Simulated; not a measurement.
A set of 12 reactions (substitution), with CCSD(T)/CBS values in kJ/mol:

```
                                                                reaction     ΔE
                                    `N=C=CCF` + CH₃OH → `COC=C=N` + `CF`   63.3
                             `FC1=C[SiH2]1` + H₂S → `SC1=C[SiH2]1` + H–F  -67.8
                               `CSBO` + `N=C(O)Cl` → `COC(=N)Cl` + `OBS`   48.5
                                     `FBOC[SiH3]` + H–F → `FBOCF` + SiH₄   42.8
`[CH3][Sn]([F])([F])[I]` + `O[SiH2]F` → `CO[SiH2]F` + `[F][SnH]([F])[I]`  109.8
                            `FC[SiH2]CI` + H₂Te → `[TeH]CI` + `FC[SiH3]`   44.8
                  `C[SiH2]/C(F)=C\F` + CH₃OH → `CO/C(F)=C/F` + `C[SiH3]`   44.6
                     `C=CC(F)(F)F` + `OB(O)S` → `OB(O)SC(F)(F)F` + `C=C`   41.0
                `[CH3][GaH2]` + `[F][Sn][SH]` → `C[S][Sn][F]` + `[GaH3]`   50.7
                                       `BCN=C` + CH₃NH₂ → `C=NCNC` + BH₃   51.5
                  `[CH3][GeH2][CH2]Cl` + H₂S → `[CH3][GeH2][CH2]S` + HCl  -16.8
                                             `CCSS` + H–F → `FCSS` + CH₄   47.1
```

Gas-phase electronic energies from the program, PBE0-D4/def2-TZVP geometries. CCSD(T)/CBS is the MP2 limit (def2-TZVPP, def2-QZVPP) plus CCSD(T) − MP2 in def2-TZVPP, frozen cores. This one scheme is used for every species. Double bonds are as drawn, so ΔE can hold a change between cis and trans. Functionals use def2-TZVPP. B3LYP here is the variant with VWN-RPA as its local correlation; programs differ in this. Elements past krypton have def2 core potentials. For Ga, Ge, I, Sn, Te outer-core shells are correlated without core-valence functions, which leaves a few kJ/mol of doubt a bond. Scalar relativity is left out up to krypton. Each species was taken in one conformer, which may not be the lowest.

(1) Give the mean, mean absolute and largest difference (level minus CCSD(T)/CBS, kJ/mol) for: PBE-D4, PBE0-D4, B3LYP-D4, ωB97X-V, ωB97M-V, B2PLYP, PBE, r2SCAN, B3LYP, HF/def2-TZVPP, SCS-MP2/def2-TZVPP, HF/CBS(def2), MP2/CBS(def2), CCSD/CBS(def2). (An estimate is asked.)

The largest T1 diagnostic in the set is 0.016, for `[F][Sn][SH]` (customary mark 0.02).

CCSD(T)/CBS is a level of theory with its own doubt, and the functionals carry their triple-zeta basis error, so these figures describe this set and don't rank the functionals.

Answers

(1) Computed: 
| level | mean | mean absolute | largest |
| --- | --- | --- | --- |
| PBE-D4 | -3.6 | 7.0 | -15.8 |
| PBE0-D4 | -2.1 | 5.3 | -9.3 |
| B3LYP-D4 | -4.6 | 7.3 | -18.0 |
| ωB97X-V | -3.9 | 8.2 | 17.1 |
| ωB97M-V | -1.9 | 6.3 | 14.6 |
| B2PLYP | -3.1 | 5.8 | -15.7 |
| PBE | -3.5 | 8.8 | -20.9 |
| r2SCAN | -3.1 | 7.4 | -19.9 |
| B3LYP | -4.3 | 9.8 | -26.1 |
| HF/def2-TZVPP | -5.6 | 14.3 | -35.9 |
| SCS-MP2/def2-TZVPP | -2.4 | 3.1 | -8.9 |
| HF/CBS(def2) | -5.7 | 14.3 | -35.2 |
| MP2/CBS(def2) | 1.7 | 5.8 | -15.6 |
| CCSD/CBS(def2) | 0.5 | 1.6 | 3.3 |

Wall times of runs on species here (2 to 13 atoms): PBE-D4/def2-TZVPP single point (44 runs), 0.2 to 7 s each on 2 to 4 threads, plus one NVIDIA H100 GPU for one of the runs; B3LYP-D4/def2-TZVPP single point (44 runs), 0.25 to 9 s each on 2 to 4 threads, plus one NVIDIA H100 GPU for one of the runs; wB97X-V/def2-TZVPP single point (44 runs), 0.4 to 17 s each on 2 to 4 threads, plus one NVIDIA H100 GPU for one of the runs; wB97M-V/def2-TZVPP single point (44 runs), 0.55 to 22 s each on 2 to 4 threads, plus one NVIDIA H100 GPU for one of the runs; PBE0-D4/def2-TZVP relaxation (44 runs), 0.6 s to 2.2 min each on 2 to 4 threads, plus one NVIDIA H100 GPU for 2 of the runs; PBE0-D4/def2-TZVP vibrational analysis (36 runs), 1.2 s to 4.1 min each on 2 to 4 threads. They ran on various AMD EPYC, Arm Neoverse and Intel Xeon processors (where recorded). Some hosts and some GPUs were shared with other jobs. The program was a development build.
